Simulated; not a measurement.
## Worked example: the step energy

An elementary step of C3H10Si, singlet (C₃H₁₀Si (CC[SiH2]C) → CH₄Si ([CH2][SiH2]) + C₂H₆ (CC); Si–C, C–H broken or loosened, C–H formed or tightened). “Start” and “end” are the PBE0-D4/def2-TZVP structures reached by relaxing down either side of its saddle point, with the molecules still in contact.

Computed with an electronic-structure code (basis: def2-TZVPP and def2-QZVPP); correlated methods freeze the cores.

Energies in eV:

| quantity | end | start |
| --- | --- | --- |
| Hartree–Fock, triple zeta (X = 3) | -11111.64815 | -11113.89225 |
| Hartree–Fock, quadruple zeta (X = 4) | -11112.05694 | -11114.29853 |
| MP2 correlation, X = 3 | -18.19603 | -18.18176 |
| MP2 correlation, X = 4 | -19.33791 | -19.33981 |
| CCSD(T) correlation, X = 3 | -20.61255 | -20.50117 |

**Question.** Work out the step energy at the basis limit: extrapolate Hartree–Fock as E(X) = E∞ + A exp(−7.88 √X) and the MP2 correlation as E(X) = E∞ + B X^−2.97 (the exponents that Neese and Valeev fitted for def2-TZVPP and QZVPP), then add CCSD(T) − MP2 in triple zeta.

**Answer.** Each step is linear, so take the differences first (end − start): Hartree–Fock 2.24410 (X = 3) and 2.24159 (X = 4); MP2 correlation -0.01427 and 0.00190; CCSD(T) correlation -0.11138.
Two points give E∞ = E(4) + w [E(4) − E(3)], with w = 1/(exp(7.88 (2 − √3)) − 1) = 0.1377 for Hartree–Fock and w = 1/((4/3)^2.97 − 1) = 0.7407 for the correlation.
Hartree–Fock: 2.24159 + 0.1377 × (-0.00251) = 2.2412 eV.
MP2 correlation: 0.00190 + 0.7407 × 0.01617 = 0.0139 eV.
CCSD(T) − MP2: -0.11138 − (-0.01427) = -0.0971 eV.
Sum: 2.2412 + 0.0139 + (-0.0971) = 2.1580 eV, or 49.76 kcal/mol. Plain CCSD(T) in triple zeta gives 2.1327 eV, so the larger basis shifts the result by 0.0253 eV.

The T1 diagnostic stays at or below 0.012. The restricted Hartree–Fock reference is unstable towards an unrestricted one at one or more of these structures.

Labels in which every atom is bracketed show which atoms are joined, not bond orders.

For scale, one of the runs: CCSD(T)/def2-TZVPP, 275 basis functions, launched by `dft run in.yaml --threads 4 --pin off --events-out ev --progress --plain --max-ram 9574MiB`. Time: 2.7 min of wall clock on 4 CPU threads of an Arm Neoverse V2; the host was shared. Peak host memory: 7.4 GiB.
